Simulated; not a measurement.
`C#[C][Al]([NH2])[F]` + `CO[SiH2]N` → `N[SiH2][Al]([NH2])[F]` + `C#COC`  (formal exchange of groups at the Al–C bond)

Computed with an electronic-structure code on PBE0-D4/def2-TZVP structures; ΔE is electronic, products minus reactants. CCSD(T)/CBS adds triple-zeta CCSD(T) − MP2 to the extrapolated MP2 energy (def2 sets, frozen cores). This one scheme is used for every species. Functionals use def2-TZVPP. B3LYP here is the variant with VWN-RPA as its local correlation; programs differ in this. Each species was taken in one conformer, which may not be the lowest.

Problem. Is it downhill or uphill in electronic energy at CCSD(T)/CBS, and by how much? (An estimate is asked.)

Solution. The program gave: Uphill: ΔE = +263.5 kJ/mol.

Problem. What do these levels give: PBE-D4, PBE0-D4, B3LYP-D4, ωB97X-V, B2PLYP, r2SCAN, PBE0, MP2/def2-TZVPP, CCSD/def2-TZVPP, MP2/def2-QZVPP, SCS-MP2/def2-QZVPP, MP2/CBS(def2)? (An estimate is asked.)

Solution. The calculation gave: PBE-D4 214.2, PBE0-D4 226.6, B3LYP-D4 245.3, ωB97X-V 244.5, B2PLYP 257.4, r2SCAN 246.1, PBE0 226.2, MP2/def2-TZVPP 272.4, CCSD/def2-TZVPP 262.8, MP2/def2-QZVPP 274.9, SCS-MP2/def2-QZVPP 274.3, MP2/CBS(def2) 275.7 kJ/mol.

Largest T1 diagnostic among the species: 0.013.

From PBE to PBE0 (25 % exact exchange), in def2-TZVPP and without D4, ΔE moves by +12.6 kJ/mol.

Wall-clock times of runs on species here (8 to 11 atoms): PBE-D4/def2-TZVPP single point (4 runs), 2.5 to 5.5 s each on 2 to 4 threads; PBE0-D4/def2-TZVP vibrational analysis, 2.2 min on 2 threads. They ran on various AMD EPYC and Arm Neoverse processors (where recorded). Some hosts were shared, so the times are rough. The program was a development build.
